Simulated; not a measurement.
The numbers below are computed, except where a source is named.
Correlation energies from several functionals, in hartree. Species: Ra+ [Rn] 7s1; In2+ [Kr] 4d10 5s1; Lr+ [Rn] 5f14 7s2; Cd [Kr] 4d10 5s2. Level of theory: non-relativistic Kohn-Sham, LDA (Slater exchange, Perdew-Wang correlation), spin-polarised, spherical densities, point nucleus (a radial shooting solver on a logarithmic mesh with Libxc functionals). Every spin shell is full or empty, so the densities are truly spherical. Functionals are evaluated on that one density, not self-consistently.

| functional | Ra+ | In2+ | Lr+ | Cd |
|---|---|---|---|---|
| PW92 | -9.1480 | -4.5658 | -11.049 | -4.5507 |
| VWN5 | -9.1842 | -4.5861 | -11.092 | -4.5705 |
| Chachiyo | -9.0515 | -4.5059 | -10.939 | -4.4895 |
| PBE | -5.4042 | -2.5393 | -6.6548 | -2.5332 |
| LYP | -4.7332 | -2.4156 | -5.6821 | -2.4253 |
| P86 | -6.0774 | -2.8727 | -7.4505 | -2.8738 |
| PW91 | -5.7962 | -2.7453 | -7.1171 | -2.7364 |
| AM05 | -8.6322 | -4.2545 | -10.468 | -4.2347 |
| r2SCAN | -5.4624 | -2.5454 | -6.7368 | -2.5564 |
| B95 | -6.7370 | -3.0986 | -8.3370 | -3.0771 |
| Tao-Mo | -5.2862 | -2.4534 | -6.5369 | -2.4463 |

Time and hardware: 4 timed runs behind this needed 0.3 to 0.51 s of wall time each, on one thread (processor not recorded).
